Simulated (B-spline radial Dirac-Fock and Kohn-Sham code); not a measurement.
# Form factor and incoherent scattering function of Sn¹³⁺

System: tin as Sn¹³⁺, configuration [Kr] 4d1.

Model: Dirac-Fock orbitals of the configuration average with a finite nucleus. Program: a radial finite-basis atomic code. f₀ is the Fourier transform of the spherical electron density, S the Waller-Hartree incoherent function, and s = sin θ/λ. The electron scattering factor follows from the Mott-Bethe formula f_e = 0.023934 Å⁻¹·(Z − f₀)/s².

```
s (Å⁻¹)      f₀       S  f_e (Å)
      0  37.000   0.000        –
   0.09  36.480   0.510   39.949
   0.12  36.086   0.888   23.126
   0.14  35.768   1.189   17.379
   0.17  35.213   1.704   12.246
   0.22  34.109   2.693    7.858
   0.27  32.825   3.790    5.639
   0.33  31.127   5.167    4.148
    0.4  29.047   6.771    3.134
    0.5  26.127   8.952    2.285
   0.61  23.241  11.152    1.721
   0.75  20.233  13.627    1.267
   0.93  17.286  16.260    0.905
   1.14  14.584  18.716    0.652
    1.4  11.758  21.256    0.467
   1.73   8.925  23.965    0.328
   2.13   6.771  26.558    0.228
   2.62   5.465  28.900    0.155
   3.23   4.568  30.942    0.104
   3.98   3.618  32.646    0.070
    4.9   2.617  33.967    0.047
   6.04   1.823  34.900    0.032
   7.44   1.355  35.543    0.021
```

f₀ starts at the number of electrons, 37, and has fallen to half at s ≈ 0.86 Å⁻¹. The sum of ⟨r²⟩ over the electrons is 8.839 bohr². For an ion f_e diverges as s goes to zero, because of the net charge.

Values without a named source are computed, but for edge energies of neutral atoms, which are taken from tables.
